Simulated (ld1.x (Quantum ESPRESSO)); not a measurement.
# Wu–Cohen TM semilocal dataset for tungsten (W), scalar-relativistic all-electron reference.

ld1.x (Quantum ESPRESSO) 7.5 was run on this input:

```
&input
   title='W', zed=74., rel=1, dft='WC', iswitch=3,
   config='[Xe] 4f14 5d4 6s1 6p1',
   nld=3, rlderiv=2.55, eminld=-5.0, emaxld=5.0, deld=0.02
 /
 &inputp
   pseudotype=1, tm=.true., lloc=2,
   nlcc=.true., new_core_ps=.true., rcore=1.10,
   file_pseudopw='W.pp', file_wfcaegen='ae.wfc', file_wfcncgen='nc.wfc'
 /
3
6S  1  0   1.00   0.00  2.35  2.35  0.0
5P  2  1   6.00   0.00  1.55  1.55  0.0
5D  3  2   4.00   0.00  1.90  1.90  0.0
 &test
   configts(1)='5p6 5d4 6s1 6p1'
 /
```

Command:

```bash
ld1.x < W.in > W.out
```

The program printed (shortened: banner, matrices, multipoles, cross overlaps and the repeated all-electron block are left out):

```
Program LD1 v.7.5
     --------------------------- All-electron run ----------------------------

     W
     scalar relativistic calculation

     atomic number is 74.00
     dft =WC   lsd =0 sic =0 latt =0  beta=0.20 tr2=1.0E-14
     Exchange-correlation= WC
                           (   1   4  11   4   0   0   0)
     mesh =1273 r(mesh) =  99.08072 a.u. xmin = -7.00 dx = 0.01250
     1 Ry =  13.60569312 eV, c = 137.03599908

     n l     nl                  e(Ry)          e(Ha)          e(eV)
     1 0     1S 1( 2.00)     -5107.6971     -2553.8486    -69493.7594
     2 0     2S 1( 2.00)      -881.6550      -440.8275    -11995.5273
     2 1     2P 1( 6.00)      -771.0894      -385.5447    -10491.2060
     3 0     3S 1( 2.00)      -203.1285      -101.5643     -2763.7041
     3 1     3P 1( 6.00)      -170.3901       -85.1950     -2318.2753
     4 0     4S 1( 2.00)       -41.9843       -20.9921      -571.2249
     4 1     4P 1( 6.00)       -31.2455       -15.6227      -425.1160
     3 2     3D 1(10.00)      -132.7256       -66.3628     -1805.8237
     5 0     5S 1( 2.00)        -5.9310        -2.9655       -80.6949
     5 1     5P 1( 6.00)        -3.2935        -1.6468       -44.8107
     4 2     4D 1(10.00)       -17.6359        -8.8179      -239.9480
     4 3     4F 1(14.00)        -2.5589        -1.2794       -34.8156
     5 2     5D 1( 4.00)        -0.4352        -0.2176        -5.9206
     6 0     6S 1( 1.00)        -0.5004        -0.2502        -6.8085
     6 1     6P 1( 1.00)        -0.1539        -0.0769        -2.0938

     final scf error:  3.3E-15 reached in  31 iterations

     Etot =  -32282.412004 Ry,  -16141.206002 Ha, -439224.590992 eV

     Ekin =   35576.518542 Ry,   17788.259271 Ha,  484043.193671 eV
     Encl =  -79820.351396 Ry,  -39910.175698 Ha,-1086011.206063 eV
     Eh   =   12604.378888 Ry,    6302.189444 Ha,  171491.311153 eV
     Exc  =    -642.958038 Ry,    -321.479019 Ha,   -8747.889752 eV

     normalization and overlap integrals

     s(1S/1S) =  1.000000  <r> =   0.0183  <r2> =    0.0005  r(max) =   0.0115
     s(2S/2S) =  1.000000  <r> =   0.0776  <r2> =    0.0071  r(max) =   0.0653
     s(2P/2P) =  1.000000  <r> =   0.0694  <r2> =    0.0059  r(max) =   0.0541
     s(3S/3S) =  1.000000  <r> =   0.2011  <r2> =    0.0462  r(max) =   0.1842
     s(3P/3P) =  1.000000  <r> =   0.2013  <r2> =    0.0470  r(max) =   0.1842
     s(4S/4S) =  1.000000  <r> =   0.4495  <r2> =    0.2282  r(max) =   0.4204
     s(4P/4P) =  1.000000  <r> =   0.4780  <r2> =    0.2599  r(max) =   0.4419
     s(3D/3D) =  1.000000  <r> =   0.1824  <r2> =    0.0390  r(max) =   0.1490
     s(5S/5S) =  1.000000  <r> =   1.0667  <r2> =    1.2790  r(max) =   0.9593
     s(5P/5P) =  1.000000  <r> =   1.2487  <r2> =    1.7693  r(max) =   1.0870
     s(4D/4D) =  1.000000  <r> =   0.5114  <r2> =    0.3031  r(max) =   0.4531
     s(4F/4F) =  1.000000  <r> =   0.6078  <r2> =    0.4644  r(max) =   0.4310
     s(5D/5D) =  1.000000  <r> =   2.0212  <r2> =    4.9561  r(max) =   1.4858
     s(6S/6S) =  1.000000  <r> =   3.0923  <r2> =   10.8831  r(max) =   2.6076
     s(6P/6P) =  1.000000  <r> =   4.4907  <r2> =   23.5271  r(max) =   3.6090

     ------------------------ End of All-electron run ------------------------

     --------------------- Generating NC pseudopotential ---------------------

      Generating local pot.: lloc=2, matching radius rcloc =   1.9000

      Computing core charge for nlcc:

       r > 1.10 : true rho core
      Core charge pseudized with two Bessel functions
      Integrated core pseudo-charge :  16.66

      Wfc   6S  rcut= 2.330  Using Troullier-Martins method

      Wfc   5P  rcut= 1.562  Using Troullier-Martins method

     ------------------- End of pseudopotential generation -------------------

     Computing logarithmic derivative in   2.55922
     Computing logarithmic derivative in   2.55922
     Computing the partial wave expansion
     R is outside the sphere for l=    0 j= 0.00
     R is outside the sphere for l=    1 j= 0.00
       no projector for channel:   2

     ---------------------- Testing the pseudopotential ----------------------

     W
     scalar relativistic calculation

     atomic number is 74.00   valence charge is 12.00
     dft =WC   lsd =0 sic =0 latt =0  beta=0.20 tr2=1.0E-14
     mesh =1273 r(mesh) =  99.08072 xmin = -7.00 dx = 0.01250

     n l     nl             e AE (Ry)        e PS (Ry)    De AE-PS (Ry)
     2 1     5P   1( 6.00)       -3.29352       -3.29354        0.00002
     3 2     5D   1( 4.00)       -0.43516       -0.43516        0.00000
     1 0     6S   1( 1.00)       -0.50041       -0.50041        0.00000
     3 1     6P   1( 1.00)       -0.15389       -0.15781        0.00392

     eps = 5.0E-15  iter = 12

     Etot =  -32282.412004 Ry,  -16141.206002 Ha, -439224.590992 eV
     Etotps =  -129.297420 Ry,     -64.648710 Ha,   -1759.181015 eV

     Ekin =      36.050374 Ry,      18.025187 Ha,     490.490328 eV
     Encl =    -184.737493 Ry,     -92.368747 Ha,   -2513.481638 eV
     Ehrt =      72.312779 Ry,      36.156389 Ha,     983.865475 eV
     Ecxc =     -52.685422 Ry,     -26.342711 Ha,    -716.821681 eV
     (Ecc =     -36.847812 Ry,     -18.423906 Ha,    -501.340019 eV)
     Epseu=      -0.237658 Ry,      -0.118829 Ha,      -3.233500 eV

     ---------------------- End of pseudopotential test ----------------------
```

ld1.x takes every shell without a wave as core, so the model core holds the 6p electrons as well and exchange and correlation see them twice. This cancels in the reference configuration, but the file is broken for other ones, and its errors say nothing about a proper core correction.

Generation and configuration tests took about 2 s on one core of a shared server CPU.

Transferability test of the new file with ld1.x, input:

```
&input
   title='W', zed=74., rel=1, dft='WC', iswitch=2,
   config='[Xe] 4f14 5d4 6s1 6p1'
 /
 &test
   file_pseudo='W.pp', nconf=8,
   configts(1)='5p6 5d4 6s1 6p1',
   configts(2)='5p6 5d4 6s2 6p0',
   configts(3)='5p6 5d4 6s1 6p0',
   configts(4)='5p6 5d4 6s0 6p0',
   configts(5)='5p6 5d4 6s1.5 6p0',
   configts(6)='5p6 5d3 6s0 6p0',
   configts(7)='5p6 5d4 6s0 6p1',
   configts(8)='5p6 5d4.5 6s1.5 6p0'
 /
```

```bash
ld1.x < W.test.in > W.test.out
```

Pseudopotential blocks of its output, shortened (energy terms left out):

```
     ---------------------- Testing the pseudopotential ----------------------

     n l     nl             e AE (Ry)        e PS (Ry)    De AE-PS (Ry)
     2 1     5P   1( 6.00)       -3.29352       -3.29354        0.00002
     3 2     5D   1( 4.00)       -0.43516       -0.43516        0.00000
     1 0     6S   1( 1.00)       -0.50041       -0.50041        0.00000
     3 1     6P   1( 1.00)       -0.15389       -0.15781        0.00392

     eps = 2.3E-15  iter = 23

     Etot =  -32282.412004 Ry,  -16141.206002 Ha, -439224.590992 eV
     Etotps =  -129.297420 Ry,     -64.648710 Ha,   -1759.181018 eV

     ---------------------- End of pseudopotential test ----------------------

          ---------------------- Testing the pseudopotential ----------------------

     n l     nl             e AE (Ry)        e PS (Ry)    De AE-PS (Ry)
     2 1     5P   1( 6.00)       -3.17546       -3.18871        0.01325  !
     3 2     5D   1( 4.00)       -0.33146       -0.33843        0.00698  !
     1 0     6S   1( 2.00)       -0.42327       -0.42750        0.00423
     3 1     6P   1( 0.00)       -0.09679       -0.10623        0.00944  !

     eps = 5.6E-15  iter = 20

     Etot =  -32282.748859 Ry,  -16141.374430 Ha, -439229.174148 eV
     Etotps =  -129.629787 Ry,     -64.814893 Ha,   -1763.703097 eV
     dEtot_ae =      -0.336856 Ry
     dEtot_ps =      -0.332367 Ry,   Delta E=      -0.004489 Ry

     ---------------------- End of pseudopotential test ----------------------

          ---------------------- Testing the pseudopotential ----------------------

     n l     nl             e AE (Ry)        e PS (Ry)    De AE-PS (Ry)
     2 1     5P   1( 6.00)       -3.72963       -3.74562        0.01599  !
     3 2     5D   1( 4.00)       -0.86602       -0.88002        0.01401  !
     1 0     6S   1( 1.00)       -0.89963       -0.91741        0.01778  !
     3 1     6P   1( 0.00)       -0.49695       -0.52501        0.02806  !

     eps = 2.0E-15  iter = 32

     Etot =  -32282.091670 Ry,  -16141.045835 Ha, -439220.232632 eV
     Etotps =  -128.961648 Ry,     -64.480824 Ha,   -1754.612608 eV
     dEtot_ae =       0.320334 Ry
     dEtot_ps =       0.335772 Ry,   Delta E=      -0.015438 Ry

     ---------------------- End of pseudopotential test ----------------------

          ---------------------- Testing the pseudopotential ----------------------

     n l     nl             e AE (Ry)        e PS (Ry)    De AE-PS (Ry)
     2 1     5P   1( 6.00)       -4.35979       -4.37316        0.01337  !
     3 2     5D   1( 4.00)       -1.46312       -1.48185        0.01873  !
     1 0     6S   1( 0.00)       -1.41338       -1.44615        0.03277  !
     3 1     6P   1( 0.00)       -0.94399       -0.99186        0.04787  !

     eps = 6.3E-15  iter = 27

     Etot =  -32280.938115 Ry,  -16140.469058 Ha, -439204.537719 eV
     Etotps =  -127.781974 Ry,     -63.890987 Ha,   -1738.562324 eV
     dEtot_ae =       1.473888 Ry
     dEtot_ps =       1.515446 Ry,   Delta E=      -0.041558 Ry

     ---------------------- End of pseudopotential test ----------------------

          ---------------------- Testing the pseudopotential ----------------------

     n l     nl             e AE (Ry)        e PS (Ry)    De AE-PS (Ry)
     2 1     5P   1( 6.00)       -3.44182       -3.45695        0.01513  !
     3 2     5D   1( 4.00)       -0.58962       -0.60030        0.01068  !
     1 0     6S   1( 1.50)       -0.65541       -0.66597        0.01056  !
     3 1     6P   1( 0.00)       -0.28907       -0.30704        0.01797  !

     eps = 2.7E-15  iter = 22

     Etot =  -32282.479862 Ry,  -16141.239931 Ha, -439225.514252 eV
     Etotps =  -129.357025 Ry,     -64.678513 Ha,   -1759.991986 eV
     dEtot_ae =      -0.067858 Ry
     dEtot_ps =      -0.059605 Ry,   Delta E=      -0.008253 Ry

     ---------------------- End of pseudopotential test ----------------------

          ---------------------- Testing the pseudopotential ----------------------

     n l     nl             e AE (Ry)        e PS (Ry)    De AE-PS (Ry)
     2 1     5P   1( 6.00)       -5.28184       -5.29584        0.01400  !
     3 2     5D   1( 3.00)       -2.28813       -2.30583        0.01770  !
     1 0     6S   1( 0.00)       -2.07315       -2.10443        0.03129  !
     3 1     6P   1( 0.00)       -1.51584       -1.57016        0.05432  !

     eps = 4.5E-15  iter = 18

     Etot =  -32279.070745 Ry,  -16139.535373 Ha, -439179.130856 eV
     Etotps =  -125.896214 Ry,     -62.948107 Ha,   -1712.905247 eV
     dEtot_ae =       3.341258 Ry
     dEtot_ps =       3.401206 Ry,   Delta E=      -0.059948 Ry

     ---------------------- End of pseudopotential test ----------------------

          ---------------------- Testing the pseudopotential ----------------------

     n l     nl             e AE (Ry)        e PS (Ry)    De AE-PS (Ry)
     2 1     5P   1( 6.00)       -3.83929       -3.83877       -0.00052
     3 2     5D   1( 4.00)       -0.95941       -0.96425        0.00484
     1 0     6S   1( 0.00)       -0.96728       -0.97858        0.01130  !
     3 1     6P   1( 1.00)       -0.55445       -0.57452        0.02007  !

     eps = 3.9E-15  iter = 21

     Etot =  -32281.683503 Ry,  -16140.841752 Ha, -439214.679237 eV
     Etotps =  -128.563464 Ry,     -64.281732 Ha,   -1749.195032 eV
     dEtot_ae =       0.728501 Ry
     dEtot_ps =       0.733956 Ry,   Delta E=      -0.005456 Ry

     ---------------------- End of pseudopotential test ----------------------

          ---------------------- Testing the pseudopotential ----------------------

     n l     nl             e AE (Ry)        e PS (Ry)    De AE-PS (Ry)
     2 1     5P   1( 6.00)       -3.10589       -3.11610        0.01021  !
     3 2     5D   1( 4.50)       -0.28594       -0.29292        0.00698  !
     1 0     6S   1( 1.50)       -0.40115       -0.40761        0.00646  !
     3 1     6P   1( 0.00)       -0.08756       -0.09790        0.01034  !

     eps = 2.6E-15  iter = 17

     Etot =  -32282.697122 Ry,  -16141.348561 Ha, -439228.470226 eV
     Etotps =  -129.578706 Ry,     -64.789353 Ha,   -1763.008114 eV
     dEtot_ae =      -0.285118 Ry
     dEtot_ps =      -0.281286 Ry,   Delta E=      -0.003832 Ry

     ---------------------- End of pseudopotential test ----------------------
```
